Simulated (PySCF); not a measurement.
Trends in electronic spectra. Method used: TDDFT B3LYP/def2-SVPD, vertical, gas phase, core orbitals frozen in the response in PySCF 2.14.0, density-fitted response routines. Geometries: PBE0-D3(BJ)/def2-SVP; one conformer of each isolated species. Triplets are in the Tamm–Dancoff approximation.

Task: Rank by computed S1–T1 gap, lowest first.
A. `B/C=C/O[SiH3]`
B. `FC1=C(Cl)C1`
C. `C=C=C(F)Cl`
D. `C#C[C@@H](Cl)F`

Result: C (0.38 eV), D (1.06 eV), B (1.42 eV), A (1.90 eV).

| SMILES | S1−T1 (eV) | S1 (eV) | T1 (eV) | S1 mainly | T1 mainly | f(S1) |
| --- | --- | --- | --- | --- | --- | --- |
| C=C=C(F)Cl | 0.38 | 4.34 | 3.96 | H→L (99%) | H→L (99%) | 0.000 |
| C#C[C@H](F)Cl | 1.06 | 6.08 | 5.02 | H-1→L (71%) | H→L (64%) | 0.004 |
| FC1=C(Cl)C1 | 1.42 | 5.82 | 4.41 | H→L (98%) | H→L+1 (96%) | 0.000 |
| B/C=C/O[SiH3] | 1.90 | 5.36 | 3.47 | H→L (96%) | H→L (96%) | 0.498 |

H and L stand for HOMO and LUMO. For `C#C[C@H](F)Cl` and `FC1=C(Cl)C1` the leading configurations of S1 and T1 differ. Singlets come from full response and triplets from the Tamm–Dancoff approximation.

Time and hardware: 4 timed runs behind this (TDDFT B3LYP/def2-SVPD; inputs of 7 to 12 atoms) took 9.8 to 78 s of wall time each, on one thread of Arm Neoverse N1 (where recorded). Some hosts were shared with other jobs.
